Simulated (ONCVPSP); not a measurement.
**Pseudopotential generation for Ge (Z = 32): ONCV, revPBE, scalar-relativistic.**

The input file (ONCVPSP 4.0.1):

```
# ATOM AND REFERENCE CONFIGURATION
# atsym  z   nc   nv     iexc    psfile
  Ge 32.00    6    2  -102130      upf
#
#   n    l    f
    1    0    2.00
    2    0    2.00
    2    1    6.00
    3    0    2.00
    3    1    6.00
    3    2   10.00
    4    0    2.00
    4    1    1.50
#
# PSEUDOPOTENTIAL AND OPTIMIZATION
# lmax
    2
#
#   l,   rc,      ep,       ncon, nbas, qcut
    0    1.60    0.00    4    7    4.40
    1    1.85    0.00    4    7    4.70
    2    2.00    0.04    4    7    4.30
#
# LOCAL POTENTIAL
# lloc, lpopt,  rc(5),   dvloc0
    2    5    2.00    0.00
#
# VANDERBILT-KLEINMAN-BYLANDER PROJECTORs
# l, nproj, debl
    0    3    2.90
    1    3    3.60
    2    0    2.10
#
# MODEL CORE CHARGE
# icmod, fcfact, rcfact
    3    5.75    1.55
#
# LOG DERIVATIVE ANALYSIS
# epsh1, epsh2, depsh
   -2.00    5.00    0.02
#
# OUTPUT GRID
# rlmax, drl
    6.00    0.01
#
# TEST CONFIGURATIONS
# ncnf
    4
# nvcnf
#   n    l    f
    2
    4    0    2.00
    4    1    2.00
#
    2
    4    0    2.00
    4    1    1.00
#
    2
    4    0    2.00
    4    1    0.00
#
    2
    4    0    1.00
    4    1    2.00
#
```

Command:

```bash
oncvpsp.x < Ge.dat > Ge.out
```

Output (shortened: citation, most of the input echo, consistency checks and plot data are left out):

```
ONCVPSP  (Optimized Norm-Conservinng Vanderbilt PSeudopotential)
scalar-relativistic version 4.0.1

test_data: rc < rc(lloc) for l = 0.  Not allowed.
test_data: rc < rc(lloc) for l = 1.  Not allowed.
ERROR: test_data found   2 ERROR; stopping
```

The run stopped because the input breaks a rule of the program: no channel may have a smaller radius than the local channel.

The run took about 0.01 s on one core of a shared server CPU.
